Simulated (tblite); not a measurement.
Level: GFN2-xTB in tblite, geometry and Hessian alike; calculated harmonic values, unscaled, isolated species. Errors from tens to a few hundred cm⁻¹ against measured bands are possible. Modes of hydrogen on silicon can be 10 to 20 % off. One conformer each. Open shells enter through the occupations alone, without spin polarisation, and single modes of such species can be off by tens of per cent. Thermal functions are those of the rigid rotor and harmonic oscillator, without mixing of conformers.

Question: Order these by their ideal-gas entropy at 298.15 K and 1 bar, highest first (cal/(mol K)).
A. `OS([C+]1C[CH]1)(=O)=O` [radical]
B. `CCCN[CH]CN` [radical]
C. `N#C[Si@H](N)[O]` [radical]
D. `N#CC1=[C]C=N[SiH2]1` [radical]

Answer: B (98.2), A (88.6), D (84.6), C (83.3).

| SMILES | atoms | mass (u) | symmetry number | modes under 300 cm⁻¹ | ZPE (kcal/mol) | S translation (cal/(mol K)) | S rotation | S vibration | S spin | S | Cp |
| --- | --- | --- | --- | --- | --- | --- | --- | --- | --- | --- | --- |
| CCCN[CH]CN | 20 | 101.11 | 1 | 7 | 111.6 | 39.8 | 28.3 | 28.7 | 1.4 | 98.2 | 35.6 |
| O=S(=O)(O)[C+]1[CH]C1 | 11 | 119.99 | 1 | 4 | 41.0 | 40.3 | 27.6 | 19.3 | 1.4 | 88.6 | 30.0 |
| N#CC1=[C]C=N[SiH2]1 | 10 | 107.01 | 1 | 4 | 34.2 | 39.9 | 27.7 | 15.6 | 1.4 | 84.6 | 28.0 |
| N#C[Si@H](N)[O] | 8 | 87.00 | 1 | 6 | 27.3 | 39.3 | 26.3 | 16.2 | 1.4 | 83.3 | 25.4 |

Entropies and Cp are for 298.15 K and 1 bar.

Run times: 4 timed runs behind this (GFN2-xTB harmonic vibrations; inputs of 8 to 20 atoms) took 0.11 to 0.58 s of wall time each, on one thread of various Arm Neoverse and Intel Xeon processors. The hosts were shared, so the times are rough.
